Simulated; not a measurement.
Values are calculated unless marked as measured or tabulated.
Re14+, 61 electrons, occupied as [Kr] 4d10 4f13 5s2.

Level of theory: scalar-relativistic Kohn-Sham, r2SCAN, spin-polarised, spherical densities, finite nucleus; open shells are filled with parallel spins first (spin-orbit coupling, left out, can overturn this in heavy ions); meta-GGA in the generalised Kohn-Sham scheme; Fermi nuclear charge, rms radius 5.3698 fm (a radial shooting solver on a logarithmic mesh with Libxc functionals).

Energy parts (hartree):
total: -16625.9232
kinetic: 18373.5290
electron-nucleus: -40515.3062
Hartree: 5836.7558
exchange-correlation: -320.9018

Orbitals (lengths in bohr, moments of r in powers of bohr; r(max) is where P^2 peaks):
[
 {"orbital": "1s down", "occ.": "1", "eigenvalue (hartree)": "-2646.692", "r(max)": "0.01124"},
 {"orbital": "1s up", "occ.": "1", "eigenvalue (hartree)": "-2646.692", "r(max)": "0.01124"},
 {"orbital": "2s up", "occ.": "1", "eigenvalue (hartree)": "-468.5145", "r(max)": "0.06449"},
 {"orbital": "2s down", "occ.": "1", "eigenvalue (hartree)": "-468.5142", "r(max)": "0.06449"},
 {"orbital": "2p up", "occ.": "3", "eigenvalue (hartree)": "-410.1530", "r(max)": "0.05302"},
 {"orbital": "2p down", "occ.": "3", "eigenvalue (hartree)": "-410.1527", "r(max)": "0.05302"},
 {"orbital": "3s up", "occ.": "1", "eigenvalue (hartree)": "-116.7693", "r(max)": "0.1818"},
 {"orbital": "3s down", "occ.": "1", "eigenvalue (hartree)": "-116.7357", "r(max)": "0.1817"},
 {"orbital": "3p up", "occ.": "3", "eigenvalue (hartree)": "-99.47499", "r(max)": "0.1801"},
 {"orbital": "3p down", "occ.": "3", "eigenvalue (hartree)": "-99.44121", "r(max)": "0.1801"},
 {"orbital": "3d up", "occ.": "5", "eigenvalue (hartree)": "-79.83410", "r(max)": "0.1470"},
 {"orbital": "3d down", "occ.": "5", "eigenvalue (hartree)": "-79.80847", "r(max)": "0.1469"},
 {"orbital": "4s up", "occ.": "1", "eigenvalue (hartree)": "-32.60677", "r(max)": "0.4121"},
 {"orbital": "4s down", "occ.": "1", "eigenvalue (hartree)": "-32.54878", "r(max)": "0.4121"},
 {"orbital": "4p up", "occ.": "3", "eigenvalue (hartree)": "-26.88292", "r(max)": "0.4320"},
 {"orbital": "4p down", "occ.": "3", "eigenvalue (hartree)": "-26.82685", "r(max)": "0.4320"},
 {"orbital": "4d up", "occ.": "5", "eigenvalue (hartree)": "-19.65451", "r(max)": "0.4415"},
 {"orbital": "4d down", "occ.": "5", "eigenvalue (hartree)": "-19.59906", "r(max)": "0.4416"},
 {"orbital": "5s up", "occ.": "1", "eigenvalue (hartree)": "-12.23308", "r(max)": "0.8886"},
 {"orbital": "5s down", "occ.": "1", "eigenvalue (hartree)": "-12.20706", "r(max)": "0.8897"},
 {"orbital": "4f up", "occ.": "7", "eigenvalue (hartree)": "-11.57292", "r(max)": "0.4108"},
 {"orbital": "4f down", "occ.": "6", "eigenvalue (hartree)": "-11.51666", "r(max)": "0.4111"}
]

The highest occupied level is 4f down at -313.38 eV. The electron density at the nucleus is 1.649e+06 e/bohr^3 (large components only). The spin density at the nucleus is 2.043 e/bohr^3 (1s 0.052, 2s -0.459, 3s -9.272, 4s 5.164, 5s 6.557). For comparison, the ionisation energy in NIST's Atomic Spectra Database is 330 eV (theoretical). In exact Kohn-Sham theory the highest level is minus the ionisation energy, but local and semilocal functionals leave it too shallow, through self-interaction and a potential that decays too fast; potentials with the right tail come closer. Summed over all electrons, <r^2> = 11.87 bohr^2, which gives a Langevin (diamagnetic) susceptibility term of -9.4 x 10^-6 cm^3/mol.

The calculation behind this took 0.17 s of wall time on one thread (processor not recorded).
